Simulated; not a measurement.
Q: Po+, 83 electrons, occupied as [Hg] 6p3. All-electron calculation, Dirac Kohn-Sham, PBEsol, spin-unpolarised, spherical densities, point nucleus; open shells fill j = l - 1/2 first. Program: a radial shooting solver on a logarithmic mesh with Libxc functionals.

Spin-orbit splittings of the eigenvalues, e(l+1/2) - e(l-1/2), with zeta = 2 splitting/(2l+1) and mean radii in bohr:

shell  occ.  splitting (eV)  zeta (eV)  <r> j=l-1/2  <r> j=l+1/2
2p        6            2456       1637      0.05292      0.06209
3p        6           551.7      367.8       0.1587       0.1754
3d       10           116.5      46.60       0.1521       0.1572
4p        6           137.0      91.31       0.3705       0.4054
4d       10           25.55      10.22       0.4080       0.4191
4f       14           5.978      1.708       0.4262       0.4322
5p        6           27.23      18.15       0.8592       0.9471
5d       10               ?          ?        1.153        1.193
6p        3           2.777      1.852        2.419        2.730

Estimate the 5d splitting.

A: 3.449 eV (zeta = 1.380 eV).

Cost: the calculation behind this took 0.25 s (wall time) on one thread (processor not recorded).
